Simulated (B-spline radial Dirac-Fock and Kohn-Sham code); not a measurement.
# Fr⁺: non-radiative channels of the N2 vacancy

System: the Fr⁺ ion in the configuration [Xe] 4f14 5d10 6s2 6p6, inside a Watson sphere of charge -1 and radius 1.6 Å (a model of the Madelung potential; inside it an electron's potential energy is raised by 9.0 eV).

Method: a relativistic independent-particle model: LDA orbitals of the hole state, radiative multipoles to third order, Auger rates from the Coulomb interaction with a continuum orbital, Dirac-Fock energies. Computed with a radial finite-basis atomic code. Kinetic energies are configuration averages from the vacuum level; the two-hole energies are estimated from single-hole states.

```tsv
transition	kinetic energy (eV)	width (meV)	share (%)
N2-N3O4	84.20	167	1.3
N2-N3O5	89.72	274	2.0
N2-N4N6	111.9	1660	12.4
N2-N4N7	116.1	3720	27.8
N2-N5N6	140.4	670	5.0
N2-N4O1	141.9	709	5.3
N2-N5N7	150.0	181	1.3
N2-N5O1	173.2	112	0.8
N2-N4O2	199.1	562	4.2
N2-N5O2	230.0	464	3.5
N2-N4O3	236.0	763	5.7
N2-N5O3	267.4	102	0.8
N2-N4O4	322.7	404	3.0
N2-N4O5	327.6	625	4.7
N2-N4P1	360.9	122	0.9
N2-N4P3	384.0	99.1	0.7
N2-N6N7	460.5	244	1.8
N2-N6O1	486.6	91.2	0.7
N2-N6O2	543.8	371	2.8
N2-N7O2	550.9	575	4.3
N2-N6O4	667.2	102	0.8
N2-N6O5	672.4	78.6	0.6
N2-N7O4	674.3	218	1.6
N2-O2O5	751.4	81.5	0.6
```

Coster-Kronig rates are the weakest part of this model and often come out 1.5 to 2.5 times too large. Super-Coster-Kronig decay this fast strains the one-particle picture, and such widths tend to come out too large. The listed channels hold 93 % of the non-radiative rate. Summed by principal shells, of 13.4 eV in all: NNN 48.8 %, NNO 43.9 %, NNP 4.7 %, NOO 2.3 %, NOP 0.4 %.
